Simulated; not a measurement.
Q: The astatine ion At14+, configuration [Kr] 4d10 4f14 5s2 5p5 5d3 6p1 (not the ground configuration). Method: scalar-relativistic Kohn-Sham, AM05, spin-polarised, spherical densities, point nucleus; open shells are filled with parallel spins first (spin-orbit coupling, left out, can overturn this in heavy ions); computed with a radial shooting solver on a logarithmic mesh with Libxc functionals. Some entries of the table are withheld. Estimate them.

| orbital | occ. | eigenvalue (hartree) | <r> (bohr) | <r^2> (bohr^2) |
|---|---|---|---|---|
| 1s up | 1 | -3533.827 | 0.01528 | 0.0003251 |
| 1s down | 1 | -3533.815 | 0.01528 | 0.0003251 |
| 2s up | 1 | -649.2310 | 0.06430 | 0.004909 |
| 2s down | 1 | -649.2036 | 0.06430 | 0.004909 |
| 2p up | 3 | -553.6955 | 0.05884 | 0.004238 |
| 2p down | 3 | -553.6683 | 0.05884 | 0.004238 |
| 3s up | 1 | -166.1036 | 0.1659 | 0.03150 |
| 3s down | 1 | -166.0851 | 0.1659 | 0.03150 |
| 3p up | 3 | -139.0105 | 0.1685 | 0.03294 |
| 3p down | 3 | -138.9905 | 0.1685 | 0.03294 |
| 3d up | 5 | -112.6966 | 0.1528 | 0.02729 |
| 3d down | 5 | -112.6720 | 0.1528 | 0.02729 |
| 4s up | 1 | -46.77893 | 0.3628 | 0.1485 |
| 4s down | 1 | -46.74714 | 0.3627 | 0.1484 |
| 4p up | 3 | -37.88789 | 0.3877 | 0.1707 |
| 4p down | 3 | -37.85519 | 0.3876 | 0.1705 |
| 4d up | 5 | -28.01420 | 0.4047 | 0.1886 |
| 4d down | 5 | -27.97565 | 0.4043 | 0.1882 |
| 4f up | 7 | -17.19768 | 0.4121 | 0.2005 |
| 4f down | 7 | -17.15188 | 0.4108 | 0.1989 |
| 5s up | 1 | -16.43317 | 0.7592 | 0.6420 |
| 5s down | 1 | -16.25038 | 0.7562 | 0.6373 |
| 5p up | 3 | (1) | 0.8374 | 0.7828 |
| 5p down | 2 | (2) | 0.8345 | 0.7780 |
| 5d up | 3 | -10.40302 | 0.9510 | 1.015 |
| 5d down | 0 | -10.18171 | 0.9494 | 1.013 |
| 6p up | 1 | -6.98761 | 1.541 | 2.637 |
| 6p down | 0 | -6.82943 | 1.559 | 2.696 |

A: 
(1) 5p up eigenvalue (hartree): -13.65491
(2) 5p down eigenvalue (hartree): -13.44889

Timing: the calculation behind this took 0.36 s on one thread (processor not recorded).
